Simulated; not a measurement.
Reaction (substitution at a C–S bond): `CC(C)(C)S` + `O[Si]O` → `CC(C)(C)O[Si]O` + H₂S

Gas-phase electronic energies from the program, PBE0-D4/def2-TZVP geometries. CCSD(T)/CBS adds triple-zeta CCSD(T) − MP2 to the extrapolated MP2 energy (def2 sets, frozen cores). This one scheme is used for every species. DFT in def2-TZVPP. B3LYP here is the variant with VWN-RPA as its local correlation; programs differ in this. HSE06 is defined as in plane-wave codes. One conformer a species, not always the lowest.

`CC(C)(C)S`:

```xyz
15

C     0.211    1.156    0.825
C    -0.034   -0.172    0.125
C    -1.481   -0.266   -0.343
C     0.914   -0.342   -1.053
S     0.177   -1.559    1.310
H    -0.459    1.279    1.678
H     1.239    1.227    1.188
H     0.042    1.984    0.128
H    -2.175   -0.161    0.495
H    -1.677   -1.221   -0.835
H    -1.687    0.535   -1.058
H     0.756    0.461   -1.780
H     0.752   -1.298   -1.552
H     1.957   -0.301   -0.729
H     1.466   -1.321    1.602
```

`O[Si]O`:

Cartesian coordinates in Å:
```
O -0.302 -0.342 -1.408
Si -0.660 -0.726 0.148
O 0.324 0.364 0.929
H 0.339 0.362 -1.556
H 0.298 0.342 1.888
```

`CC(C)(C)O[Si]O`:

Cartesian coordinates in Å:
```
C -1.500 0.594 -0.136
C -0.016 0.257 -0.126
C 0.521 0.179 -1.546
C 0.757 1.286 0.684
O 0.231 -1.014 0.479
Si -0.783 -2.138 1.143
O 0.337 -3.264 1.584
H -1.656 1.569 -0.603
H -2.069 -0.149 -0.699
H -1.902 0.634 0.879
H 1.578 -0.093 -1.536
H 0.415 1.141 -2.053
H -0.024 -0.575 -2.119
H 1.816 1.023 0.715
H 0.657 2.280 0.242
H 0.382 1.324 1.709
H 1.256 -3.055 1.383
```

H₂S:

Z-matrix (Å, degrees):
```
S
H 1 1.341
H 1 1.341 2 92.3
```

| level | ΔE (kcal/mol) |
| --- | --- |
| B97M-V | 4.4 |
| B3LYP-D4 | 4.2 |
| r2SCANh-D4 | 5.1 |
| BHLYP-D4 | 3.9 |
| ωB97X-V | 4.6 |
| PBE0 | 6.2 |
| HSE06 | 6.2 |
| CCSD/def2-TZVPP | 5.2 |

What does CCSD(T)/CBS give? (Estimate.)

The program gave: +6.4 kcal/mol. The listed levels differ from it by -2.0, -2.2, -1.3, -2.5, -1.8, -0.2, -0.2, -1.2 kcal/mol.

Largest T1 diagnostic among the species: 0.015.

Leaving LDA and LC-ωPBE aside and taking each functional with its dispersion term where it has one, the values, not all of them listed here, spread over 3.2 kcal/mol, from CAM-B3LYP-D4 to PBE-QIDH. LDA lies −1.5 kcal/mol from PBE without D4. At CCSD(T), def2-SVP lies −4.7 kcal/mol from the extrapolated value and def2-TZVPP −1.0 kcal/mol. In def2-TZVPP, CCSD(T) changes the Hartree–Fock value by +1.6 kcal/mol (the triples alone add +0.2 kcal/mol) and MP2 changes it by +4.0 kcal/mol.

CCSD(T)/CBS has its own doubt, a few kJ/mol and more with outer-core shells, so smaller differences from it don't rank the levels.

Wall times of runs on species here (3 to 17 atoms): PBE0-D4/def2-TZVPP single point (4 runs), 0.25 to 13 s each on 2 to 4 threads, plus one NVIDIA H100 GPU for one of the runs; B3LYP-D4/def2-TZVPP single point (4 runs), 0.25 to 13 s each on 2 to 4 threads, plus one NVIDIA H100 GPU for one of the runs; LC-wPBE/def2-TZVPP single point (2 runs), 4.5 to 12 s each on 2 to 4 threads, plus one NVIDIA H100 GPU for one of the runs; PBE0-D4/def2-TZVP relaxation (4 runs), 0.6 to 43 s each on 2 to 4 threads, plus one NVIDIA H100 GPU for one of the runs. They ran on AMD EPYC 7R13 or Intel Xeon (where recorded). Some hosts and some GPUs were shared, so the times are rough. The program was a development build.
